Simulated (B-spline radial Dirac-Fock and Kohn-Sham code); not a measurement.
# Widths and yields of inner-shell holes in Cm⁺

System: curium as Cm⁺, [Rn] 5f7 7s2.

Method: independent-particle radiative and Coulomb Auger rates from relativistic LDA hole-state orbitals, with Dirac-Fock energies. Computed with an atomic code on a B-spline grid.

Partial widths are in eV. Coster-Kronig decay leaves a hole in the same principal shell; its rates are the weakest part of the model, often 1.5 to 2.5 times too large and more for N holes. Holes without an open Auger channel, or with an unreliable SCF state, are not listed.

| hole | radiative | Auger | Coster-Kronig | total | fluorescence yield | lifetime (fs) |
| --- | --- | --- | --- | --- | --- | --- |
| K (1s) | 108 | 2.22 | 0 | 110 | 0.980 | 0.00599 |
| L1 (2s) | 3.06 | 2.30 | 11.5 | 16.9 | 0.181 | 0.0390 |
| L2 (2p1/2) | 5.24 | 3.14 | 2.53 | 10.9 | 0.481 | 0.0603 |
| L3 (2p3/2) | 4.37 | 4.81 | 0 | 9.18 | 0.476 | 0.0717 |
| M1 (3s) | 0.151 | 1.75 | 18.1 | 20.0 | 0.00752 | 0.0328 |
| M2 (3p1/2) | 0.161 | 1.85 | 13.4 | 15.4 | 0.0105 | 0.0426 |
| M3 (3p3/2) | 0.181 | 2.67 | 8.62 | 11.5 | 0.0158 | 0.0574 |
| M4 (3d3/2) | 0.241 | 3.67 | 0.356 | 4.27 | 0.0565 | 0.154 |
| M5 (3d5/2) | 0.222 | 3.95 | 0 | 4.17 | 0.0532 | 0.158 |
| N1 (4s) | 0.00947 | 0.519 | 14.7 | 15.3 | 0.000620 | 0.0431 |
| N2 (4p1/2) | 0.0116 | 0.555 | 11.9 | 12.5 | 0.000927 | 0.0526 |
| N3 (4p3/2) | 0.00809 | 0.633 | 8.61 | 9.25 | 0.000875 | 0.0712 |
| N4 (4d3/2) | 0.00543 | 0.758 | 5.98 | 6.74 | 0.000805 | 0.0976 |
| N5 (4d5/2) | 0.00417 | 0.867 | 5.54 | 6.41 | 0.000650 | 0.103 |
| N6 (4f5/2) | 0.000182 | 0.482 | 0 | 0.482 | 0.000378 | 1.36 |
| N7 (4f7/2) | 0.000163 | 0.556 | 0 | 0.556 | 0.000294 | 1.18 |
